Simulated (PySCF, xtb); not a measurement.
In(F)(Cl)2(OH2) (Cl2FH2InO), SMILES O.[F][In]([Cl])[Cl] (of its parts, which are bonded in the computed structure), neutral, multiplicity 1.

Harmonic wavenumbers (cm⁻¹) from xtb with GFN2-xTB at its own minimum, in rising order: 41, 65, 71, 83, 106, 153, 211, 273, 322, 329, 389, 504, 1451, 3463, 3524.

Problem. What does PBE0-D3(BJ)/def2-SVP in PySCF give at its own minimum? (Estimate from the structure and the level; the computed values follow.)

Solution. 73, 87, 90, 118, 173, 315, 345, 359, 401, 554, 580, 751, 1601, 3644, 3879. Paired by order, the mean absolute difference is 132 cm⁻¹ and the zero-point energies are 15.7 and 18.5 kcal/mol.
